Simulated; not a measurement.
Program: an electronic-structure code.

The input (input.yaml):

```yaml
crystal:
  periodic: [false, false, false]
  atoms:
    - { symbol: Al, position_ang: [0.073013, 0.002376, -0.131813] }
    - { symbol: F, position_ang: [0.439971, -0.942936, 1.217011] }
    - { symbol: H, position_ang: [1.247974, 0.52008, -1.076076] }
    - { symbol: "N", position_ang: [-1.600646, -0.117313, -0.811457] }
    - { symbol: H, position_ang: [-2.368855, -0.62007, -0.365268] }
    - { symbol: H, position_ang: [-1.795418, -0.009387, -1.808506] }
    - { symbol: P, position_ang: [-0.492185, 2.126912, 1.298878] }
    - { symbol: H, position_ang: [-0.959216, 3.285374, 0.614658] }
    - { symbol: H, position_ang: [0.304351, 2.793836, 2.281632] }
    - { symbol: H, position_ang: [-1.64129, 1.921425, 2.114542] }
basis:
  gaussian: { orbitals: "6-31G*" }
hamiltonian:
  xc: blyp
  dispersion: d4
neb:
  order_check: false
  images: 7
  f_tol: 0.05
  max_iterations: 6
  final_atoms:
    - { symbol: Al, position_ang: [-0.14703689, 0.48370361, -0.1148336] }
    - { symbol: F, position_ang: [-0.36942552, -0.04548113, 1.88121237] }
    - { symbol: H, position_ang: [1.28559523, -0.12540121, -0.43819759] }
    - { symbol: "N", position_ang: [-1.58623532, -0.07206843, -1.03199036] }
    - { symbol: H, position_ang: [-1.5841618, -0.88675133, -1.64652811] }
    - { symbol: H, position_ang: [-2.52062726, 0.33474801, -0.99337947] }
    - { symbol: P, position_ang: [-0.27544607, 2.80412647, 0.57288204] }
    - { symbol: H, position_ang: [-1.591503, 2.80241442, 1.1570853] }
    - { symbol: H, position_ang: [0.40092076, 2.74824776, 1.84866384] }
    - { symbol: H, position_ang: [-0.40438113, 0.91675884, 2.09868659] }
  initial_path: idpp
  relax_end_points: true
```

Command:

```bash
$ dft run input.yaml --threads 1 --pin off --max-ram 2048MiB --backend cpu --events-out ev --progress --plain --runs-dir out
```

Task: What happens when this is run?

Result: The input was rejected before any iteration.

```
Error: invalid value for `basis.gaussian`: such a run doesn't read neb.relax_end_points; remove what it names
```

Cost: the BLYP-D4/6-31G* path search behind this (10 atoms in its input) lasted 0.02 s of wall time on one thread of Intel Xeon 6975P-C (Granite Rapids). The host was shared, so the time is rough. The program was a development build.
